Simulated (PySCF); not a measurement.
**AtPb⁺ at RHF-CCSD(T)**

Computed with RHF-CCSD(T); PySCF, scalar-relativistic core potentials, basis sets At cc-pVDZ-PP with ECP60, Pb cc-pVDZ-PP with ECP60.

```json
{
  "state": "¹Σ⁺ (singlet), closed shell",
  "bond length": "2.802 Å",
  "harmonic wavenumber": "168 cm⁻¹",
  "force constant": "1.74 mdyn/Å",
  "rotational constant Be": "0.02055 cm⁻¹",
  "anharmonicity ωexe": "0.217 cm⁻¹",
  "vibration–rotation constant αe": "3.57e-05 cm⁻¹"
}
```

Correlated steps freeze 8 core orbitals. Spin–orbit coupling is left out, which matters for elements this heavy, above all for dissociation energies.
